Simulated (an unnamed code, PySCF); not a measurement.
Al(F)2(Cl)(OH2) (AlClF₂H₂O), SMILES O.[F][Al]([F])[Cl] (of its parts, which are bonded in the computed structure), neutral, multiplicity 1. Atoms are numbered in the order given.

```xyz
7

Al     0.1965     0.2505     0.0000
F      0.8835     0.7882    -1.4242
F      0.8835     0.7882     1.4242
Cl    -1.8507    -0.1781     0.0000
O      1.1861    -1.4349     0.0000
H      1.7581    -1.4686     0.7820
H      1.7581    -1.4686    -0.7820
```
Charge 0, spin multiplicity 1.

The structure is a stationary point at PBE0-D3(BJ)/def2-SVP.

Vertical ionisation energy (IE) and electron affinity (EA) in eV. Rows of orbital energies are one-electron estimates. Where ΔSCF, EOM or ADC give a negative EA the extra electron is unbound and the value depends on the basis.

```tsv
level	IE	EA
−ε(HOMO), −ε(LUMO), PBE0/def2-TZVP (PySCF)	9.01	0.83
ΔSCF, CAM-B3LYP/def2-SVPD (unnamed code), final states of multiplicity 2 and 2	(withheld)	(withheld)
```

Q: Fill in the missing entries. (The exact figures need the calculation; the answer reports its results.)

A: 
- ΔSCF, CAM-B3LYP/def2-SVPD (unnamed code), final states of multiplicity 2 and 2, IE: 11.98
- ΔSCF, CAM-B3LYP/def2-SVPD (unnamed code), final states of multiplicity 2 and 2, EA: -0.14

Q: What vertical singlet–triplet gap does ΔSCF give with CAM-B3LYP/def2-SVPD (unnamed code)? (An estimate is asked for; the answer gives what the named calculation found.)

A: 7.78 eV (triplet above singlet where positive).
